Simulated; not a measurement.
Cf90+, 8 electrons, occupied as [He] 2s2 2p4 (the NIST ground configuration). Method: scalar-relativistic Kohn-Sham, B86b exchange with PBE correlation, spin-polarised, spherical densities, point nucleus; open shells are filled with parallel spins first (spin-orbit coupling, left out, can overturn this in heavy ions); computed with a radial shooting solver on a logarithmic mesh with Libxc functionals.

Local quantities along the radius. ELF = 1/(1 + alpha^2) is the electron localisation function; alpha = (tau - tau_W)/tau_unif compares the Pauli kinetic energy density with that of the uniform gas (summed over spins). tau is taken from the large components.

```
   r/bohr * ELF (the largest magnitude, 1, reaches the edge; | marks zero)
0.0006167 |                                                      *
0.0007413 |                                                      *
0.0008982 |                                                      *
  0.00108 |                                                      *
 0.001298 |                                                      *
  0.00156 |                                                      *
 0.001875 |                                                      *
 0.002254 |                                                      *
 0.002731 |                                                      *
 0.003283 |                                                      *
 0.003946 |                                                      *
 0.004743 |                                                      *
 0.005701 |                                                      *
 0.006853 |                                                     *
 0.008303 |                                                    *
 0.009981 |                                                *
    0.012 |                                       *
  0.01442 |                          *
  0.01733 |                *
  0.02083 |               *
  0.02525 |                     *
  0.03035 |                                *
  0.03648 |                                          *
  0.04384 |                                              *
   0.0527 |                                               *
  0.06386 |                                              *
  0.07676 |                                         *
  0.09226 |                              *
   0.1109 |             *
   0.1333 |  *
   0.1602 *
```

On this mesh the ELF has minima near r = 0.019 bohr, which separate the shells, and maxima near 0.053 (0.87).

The calculation behind this took 0.11 s of wall time on one thread (processor not recorded).
